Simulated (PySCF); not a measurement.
Choosing a molecule for a target property.

Species are written as SMILES; each is one conformer at its optimised geometry, gas phase (atoms past krypton carry core potentials, spin–orbit coupling is left out); the electronic structure was computed with PySCF and density fitting.

The conformers computed, where there is a choice (atom-mapped SMILES and torsion angles):
- `[CH3:1][O:2][CH2:3][O:4][C:5](=[O:6])[O:7][CH3:8]`: C1–O2–C3–O4 68°, O2–C3–O4–C5 -175°, C3–O4–C5–O6 -1°, O4–C5–O7–C8 180°
- `[CH3:1][CH2:2][C:3]([F:4])([F:5])[C:6]([F:7])=[C:8]([F:9])[F:10]`: C1–C2–C3–F4 -57°, C2–C3–C6–F7 -3°
- `[CH3:1]/[N:2]=[CH:3]/[c:4]1[cH:5][cH:6][cH:7][n:8][cH:9]1`: N2–C3–C4–C5 0°

**Question.** Wanted: lowest singlet excitation below 7 eV (TDDFT PBE0/def2-SVPD) and smallest rotational constant above 0.8 GHz (PBE0-D3(BJ)/def2-SVP), at PBE0-D3(BJ)/def2-SVP geometries. Which candidate meets both?
A. `[CH3][Ge]([CH3])([CH3])[F]`
B. `Cn1ccc[n+]1C`
C. `CCC(F)(F)C(F)=C(F)F`
D. `COCOC(=O)OC`

**Answer.** B. Computed values:
```csv
species,lowest singlet excitation,smallest rotational constant
Cn1ccc[n+]1C,6.26 eV,1.849 GHz
CCC(F)(F)C(F)=C(F)F,6.80 eV,0.737 GHz
COCOC(=O)OC,7.09 eV,0.894 GHz
[CH3][Ge]([CH3])([CH3])[F],7.76 eV,2.863 GHz
```

**Question.** Wanted: lowest triplet excitation (Tamm–Dancoff) between 4 eV and 6 eV (TDA PBE0/def2-SVPD) and HOMO energy below -7 eV (PBE0/def2-SVPD), at PBE0-D3(BJ)/def2-SVP geometries. Which candidate meets both?
A. `[CH3][Ge]([CH3])([CH3])[F]`
B. `n1cccc(/C=N/C)c1`
C. `C[O][Ru+]1234(<-[C-]#[O+])(<-[C-]#[O+])<-[cH]5[cH]->1[cH]->2[cH-]->3[cH]->45`
D. `Cn1ccc[n+]1C`

**Answer.** D. Computed values:
```csv
species,lowest triplet excitation (Tamm–Dancoff),HOMO energy
C[O][Ru+]1234(<-[C-]#[O+])(<-[C-]#[O+])<-[cH]5[cH]->1[cH]->2[cH-]->3[cH]->45,2.40 eV,-5.81 eV
n1cccc(/C=N/C)c1,3.40 eV,-7.37 eV
Cn1ccc[n+]1C,4.63 eV,-12.62 eV
[CH3][Ge]([CH3])([CH3])[F],7.54 eV,-8.54 eV
```

**Question.** Wanted: HOMO–LUMO gap below 8 eV (PBE0/def2-SVPD) and electronic spatial extent ⟨r²⟩ about the centre of nuclear charge below 1400 bohr² (PBE0/def2-SVPD), at PBE0-D3(BJ)/def2-SVP geometries. Which candidate meets both?
A. `C/N=C/c1cccnc1`
B. `Cn1ccc[n+]1C`
C. `COCOC(=O)OC`
D. `CCC(F)(F)C(F)=C(F)F`

**Answer.** B. Computed values:
```csv
species,HOMO–LUMO gap,electronic spatial extent ⟨r²⟩ about the centre of nuclear charge
C/N=C/c1cccnc1,5.69 eV,1438 bohr²
Cn1ccc[n+]1C,7.06 eV,673 bohr²
CCC(F)(F)C(F)=C(F)F,7.54 eV,1489 bohr²
COCOC(=O)OC,8.82 eV,1292 bohr²
```

Wall times: PBE0-D3(BJ)/def2-SVP geometry optimisation (4 runs, 14 to 16 atoms), 32 s to 2.2 min each; TDDFT PBE0/def2-SVPD (6 runs, 14 to 20 atoms), 25 s to 7.5 min each. They ran on one thread of various AMD EPYC and Intel Xeon processors (where recorded). The times give a sense of scale, and aren't a controlled comparison. Some hosts were shared with other jobs, which can slow a run.
